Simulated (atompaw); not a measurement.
# PBEsol PAW (atompaw) dataset for tantalum (Ta), scalar-relativistic all-electron reference.

Input for atompaw 4.2.0.5:

```
Ta 73
GGA-PBESOL scalarrelativistic loggrid 2001 logderivrange -3 5 201
6 6 5 4 0 0
6 0 1.5
6 1 0
5 2 3
0 0 0
c
c
c
c
c
v
c
c
c
c
v
c
c
v
c
2
3.00 2.70 2.75 2.90
y
3.2
n
y
2
n
y
1.15
n
custom rrkj gramschmidtortho sinc
3 -0.5 troulliermartins
2.40
2.40
3.00
3.00
3.00
1.65
PWSCFOUT
UPFDX 0.0125d0 UPFXMIN -7.d0 UPFZMESH 73.d0
END
```

Command:

```bash
atompaw < Ta.input > Ta.log
```

Output (summary file):

```
Completed calculations for Ta (AE)

 Exchange-correlation type: GGA, Perdew-Burke-Ernzerhof modified (PBEsol)

 Radial integration grid is logarithmic
 r0 =   9.3554737E-05 h =   6.8294958E-03   n =      2001 rmax =   8.0000000E+01

 Scalar relativistic calculation

 AEatom converged in  51 iterations
   nz     =  73.00
   delta  =       1.242173637002E-15

 All Electron Orbital energies:
  n  l      occupancy      energy
  1  0      2.0000000E+00 -4.9501623E+03
  2  0      2.0000000E+00 -8.5071830E+02
  3  0      2.0000000E+00 -1.9506389E+02
  4  0      2.0000000E+00 -3.9948818E+01
  5  0      2.0000000E+00 -5.6217521E+00
  6  0      1.5000000E+00 -6.2327592E-01
  2  1      6.0000000E+00 -7.4558740E+02
  3  1      6.0000000E+00 -1.6380134E+02
  4  1      6.0000000E+00 -2.9693599E+01
  5  1      6.0000000E+00 -3.1519491E+00
  6  1      0.0000000E+00 -2.8458624E-01
  3  2      1.0000000E+01 -1.2732218E+02
  4  2      1.0000000E+01 -1.6572933E+01
  5  2      3.0000000E+00 -5.1069478E-01
  4  3      1.4000000E+01 -2.0716239E+00

 Total energy
   Total                    :   -31199.56290136680400

 ---
 Completed calculations for Ta (SC)

 Exchange-correlation type: GGA, Perdew-Burke-Ernzerhof modified (PBEsol)

 Radial integration grid is logarithmic
 r0 =   9.3554737E-05 h =   6.8294958E-03   n =      2001 rmax =   8.0000000E+01

 Scalar relativistic calculation

 SCatom converged in   4 iterations
   nz     =  73.00
   delta  =       3.451262754803E-16

 Valence Electron Orbital energies:
  n  l      occupancy      energy
   6  0      1.5000000E+00 -6.2327592E-01
   6  1      0.0000000E+00 -2.8458624E-01
   5  2      3.0000000E+00 -5.1069477E-01

 Total energy
   Total                    :   -31199.56290136532334
   Valence                  :     -625.86448104595422

 PAW parameters:
       lmax =            2
         rc =    3.0157205243774672
        irc =         1521
   rc_shape =    2.7035433544898066
    rc_vloc =    2.7595081447550189
    rc_core =    2.9144765273332829
   Vloc: Norm-conserving Troullier-Martins with l= 3;e=  -5.0000E-01
   Projector type: RRKJ pseudization + Gram-Schmidt ortho.
   Sinc^2 compensation charge shape zeroed at   2.7035E+00

 Number of basis functions     6
 No.   n  nodes  l      Energy         Cp coeff         Occ
  1    6    5    0   -0.6232759E+00  0.1000000E+01  0.1500000E+01
  2  999    6    0    0.3200000E+01  0.2653736E-01  0.0000000E+00
  3    6    4    1   -0.2845862E+00  0.1000000E+01  0.0000000E+00
  4  999    5    1    0.2000000E+01  0.1029682E+00  0.0000000E+00
  5    5    2    2   -0.5106948E+00  0.1000000E+01  0.3000000E+01
  6  999    3    2    0.1150000E+01  0.5948652E+00  0.0000000E+00

 Eigenvalues of overlap operator (in the basis of projectors):
    1        5.39399854E-03
    2        4.22074495E+00
    3        1.01493842E+01
    4        1.22471084E+01
    5        2.95675369E+01
    6        5.16609088E+03

 Orbital leakage outside PAW augmentation regions
   orb  is_core?  %out_of_sphere
   1 0    T           0.00
   2 0    T           0.00
   3 0    T           0.00
   4 0    T           0.00
   5 0    T           0.03
   6 0    F          50.61
   2 1    T           0.00
   3 1    T           0.00
   4 1    T           0.00
   5 1    T           0.33
   6 1    F          80.53
   3 2    T           0.00
   4 2    T           0.00
   5 2    F          17.25
   4 3    T           0.02

 Summary of PAW energies
   Total valence energy     :   -625.86235364447236
   Smooth energy            :      5.41154130474622
   One center               :   -631.27389494921863
   Smooth kinetic           :      4.24613015601302
   Vloc energy              :     -0.87739938836119
   Smooth exch-corr         :     -1.99745762803768
   One-center xc            :   -618.69720305194312
```

Note: ghost states, extra bound levels that the all-electron valence spectrum of the same l lacks: s at -33.2 eV, d at -2.56 eV. A true bound ghost makes a file unfit for plane-wave use.

The run took about 27 s on one core of a shared server CPU.
